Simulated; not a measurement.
Sg, configuration [Rn] 5f14 6d4 7s2.

Calculated with a radial shooting solver on a logarithmic mesh with Libxc functionals: scalar-relativistic Kohn-Sham, r2SCAN, spin-polarised, spherical densities, finite nucleus; open shells are filled with parallel spins first (spin-orbit coupling, left out, can overturn this in heavy ions); meta-GGA in the generalised Kohn-Sham scheme; Fermi nuclear charge, rms radius 5.97 fm (estimated from 0.836 A^(1/3) + 0.57 fm).

Energy parts (hartree):
total: -40459.5381
kinetic: 51261.5927
electron-nucleus: -105785.0207
Hartree: 14678.0308
exchange-correlation: -614.1410

Orbitals (lengths in bohr, moments of r in powers of bohr; r(max) is where P^2 peaks; r(90%) holds 90 % of the orbital's charge):
1s down: occ. 1; eigenvalue (hartree) -6095.607; r(max) 0.006074; <r^2> 0.0001702; r(90%) 0.0205
1s up: occ. 1; eigenvalue (hartree) -6095.606; r(max) 0.006074; <r^2> 0.0001702; r(90%) 0.0205
2s up: occ. 1; eigenvalue (hartree) -1209.795; r(max) 0.03812; <r^2> 0.002492; r(90%) 0.0718
2s down: occ. 1; eigenvalue (hartree) -1209.791; r(max) 0.03812; <r^2> 0.002492; r(90%) 0.0718
2p up: occ. 3; eigenvalue (hartree) -942.8279; r(max) 0.03432; <r^2> 0.002455; r(90%) 0.0734
2p down: occ. 3; eigenvalue (hartree) -942.8242; r(max) 0.03432; <r^2> 0.002455; r(90%) 0.0734
3s up: occ. 1; eigenvalue (hartree) -319.5829; r(max) 0.1093; <r^2> 0.01607; r(90%) 0.174
3s down: occ. 1; eigenvalue (hartree) -319.5829; r(max) 0.1093; <r^2> 0.01607; r(90%) 0.174
3p up: occ. 3; eigenvalue (hartree) -247.5246; r(max) 0.1160; <r^2> 0.01853; r(90%) 0.189
3p down: occ. 3; eigenvalue (hartree) -247.5244; r(max) 0.1160; <r^2> 0.01853; r(90%) 0.189
3d up: occ. 5; eigenvalue (hartree) -198.3571; r(max) 0.09582; <r^2> 0.01570; r(90%) 0.179
3d down: occ. 5; eigenvalue (hartree) -198.3550; r(max) 0.09582; <r^2> 0.01570; r(90%) 0.179
4s up: occ. 1; eigenvalue (hartree) -88.49921; r(max) 0.2424; <r^2> 0.07220; r(90%) 0.361
4s down: occ. 1; eigenvalue (hartree) -88.49682; r(max) 0.2424; <r^2> 0.07220; r(90%) 0.361
4p up: occ. 3; eigenvalue (hartree) -65.06878; r(max) 0.2664; <r^2> 0.08851; r(90%) 0.402
4p down: occ. 3; eigenvalue (hartree) -65.06716; r(max) 0.2664; <r^2> 0.08851; r(90%) 0.402
4d up: occ. 5; eigenvalue (hartree) -46.24312; r(max) 0.2690; <r^2> 0.09558; r(90%) 0.425
4d down: occ. 5; eigenvalue (hartree) -46.24073; r(max) 0.2690; <r^2> 0.09557; r(90%) 0.425
4f up: occ. 7; eigenvalue (hartree) -27.99288; r(max) 0.2286; <r^2> 0.08824; r(90%) 0.421
4f down: occ. 7; eigenvalue (hartree) -27.99046; r(max) 0.2286; <r^2> 0.08823; r(90%) 0.421
5s up: occ. 1; eigenvalue (hartree) -21.48616; r(max) 0.4887; <r^2> 0.2880; r(90%) 0.714
5s down: occ. 1; eigenvalue (hartree) -21.47826; r(max) 0.4887; <r^2> 0.2881; r(90%) 0.714
5p up: occ. 3; eigenvalue (hartree) -13.88681; r(max) 0.5521; <r^2> 0.3777; r(90%) 0.822
5p down: occ. 3; eigenvalue (hartree) -13.88084; r(max) 0.5522; <r^2> 0.3778; r(90%) 0.822
5d up: occ. 5; eigenvalue (hartree) -7.22414; r(max) 0.6103; <r^2> 0.4970; r(90%) 0.957
5d down: occ. 5; eigenvalue (hartree) -7.21977; r(max) 0.6104; <r^2> 0.4968; r(90%) 0.957
6s up: occ. 1; eigenvalue (hartree) -3.38668; r(max) 1.002; <r^2> 1.325; r(90%) 1.55
6s down: occ. 1; eigenvalue (hartree) -3.35733; r(max) 0.9994; <r^2> 1.302; r(90%) 1.53
6p up: occ. 3; eigenvalue (hartree) -1.54336; r(max) 1.224; <r^2> 2.158; r(90%) 2.00
6p down: occ. 3; eigenvalue (hartree) -1.46767; r(max) 1.213; <r^2> 2.084; r(90%) 1.96
5f up: occ. 7; eigenvalue (hartree) -1.10557; r(max) 0.7022; <r^2> 0.8921; r(90%) 1.34
5f down: occ. 7; eigenvalue (hartree) -1.09047; r(max) 0.7017; <r^2> 0.8713; r(90%) 1.32
7s up: occ. 1; eigenvalue (hartree) -0.28882; r(max) 2.501; <r^2> 9.570; r(90%) 4.25
7s down: occ. 1; eigenvalue (hartree) -0.20829; r(max) 2.653; <r^2> 11.67; r(90%) 4.76
6d up: occ. 4; eigenvalue (hartree) -0.17175; r(max) 1.737; <r^2> 6.231; r(90%) 3.59
6d down: occ. 0; eigenvalue (hartree) -0.06672; r(max) 1.723; <r^2> 7.630; r(90%) 4.08

The highest occupied level is 6d up at -4.674 eV. The density falls to 0.001 e/bohr^3 at r = 4.78 bohr. Summed over all electrons, <r^2> = 84.86 bohr^2, which gives a Langevin (diamagnetic) susceptibility term of -67.2 x 10^-6 cm^3/mol. The electron density at the nucleus is 2.34e+07 e/bohr^3 (large components only). The spin density at the nucleus is 76.4 e/bohr^3 (1s 1.0, 2s -7.9, 3s 4.3, 4s 8.1, 5s 1.3, 6s -141.2, 7s 210.9).

Time and hardware: the calculation behind this took 0.32 s (wall time) on one thread of AMD EPYC 7R43. The host was shared with other jobs, which can slow a run.
